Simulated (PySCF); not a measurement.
Spectrum to structure. Method: TDDFT wB97X-D/def2-SVPD, vertical, gas phase, core orbitals frozen in the response (PySCF). Geometries: GFN2-xTB, one conformer each.

```tsv
state	E (eV)	f	main configurations (H = HOMO, L = LUMO)
S1	4.15	0.0003	H→L (95%)
S2	5.97	0.0001	H-1→L+1 (78%)
S3	6.18	0.042	H→L+1 (62%), H-1→L+3 (20%), H-2→L+1 (12%)
S4	6.37	0.0001	H-2→L+3 (55%), H→L+3 (32%)
S5	6.50	0.031	H-2→L+1 (34%), H→L+1 (31%), H-1→L+3 (22%)
S6	7.14	0.035	H-1→L (96%)
S7	7.18	0.0000	H→L+3 (58%), H-2→L+3 (28%), H-2→L (9%)
S8	7.20	0.017	H→L+2 (60%), H→L+4 (17%)
```

Triplets computed (Tamm–Dancoff): 3.59, 5.11, 5.26 eV.

**Question.** Which candidate is it?
A. `C=N[C@@H]1C[SiH2][C@@H]1C`
B. `C[C@H]1[C@@H](C[SiH2]1)/C=N\[H]`
C. `C=N[SiH2]C#CC`

**Answer.** C. Its S1, at 4.15 eV, is the lowest among the candidates; the nearest of the others has S1 at 5.00 eV. S1 is HOMO→LUMO (95%). Löwdin shares by element: HOMO nitrogen 55%, carbon 16% or more, silicon 6%, hydrogen 6% or more (atoms not listed hold the other 17%); LUMO carbon 42% or more, nitrogen 34%, hydrogen 14% or more. At the same level the other candidates give, for their lowest levels:
- `C=N[C@@H]1C[SiH2][C@@H]1C`: 5.00 eV (f 0.001); 6.77 eV (f 0.017); 7.04 eV (f 0.004); 7.17 eV (f 0.017); 7.37 eV (f 0.138); T1 4.27 eV; HOMO -9.04, LUMO 1.54 eV
- `[H]/N=C\[C@@H]1C[SiH2][C@H]1C`: 5.15 eV (f 0.003); 6.76 eV (f 0.059); 7.03 eV (f 0.059); 7.38 eV (f 0.035); 7.49 eV (f 0.015); T1 4.44 eV; HOMO -9.01, LUMO 1.30 eV

Conformer computed: `[CH2:1]=[N:2][SiH2:3][C:4]#[C:5][CH3:6]`: C1–N2–Si3–C4 -1°.

Cost: 3 timed runs behind this (TDDFT wB97X-D/def2-SVPD; inputs of 13 to 18 atoms) needed 21 s to 2.8 min of wall time each, on one thread of Intel Xeon at 2.5 GHz (where recorded). Some hosts were shared with other jobs, which can slow a run.
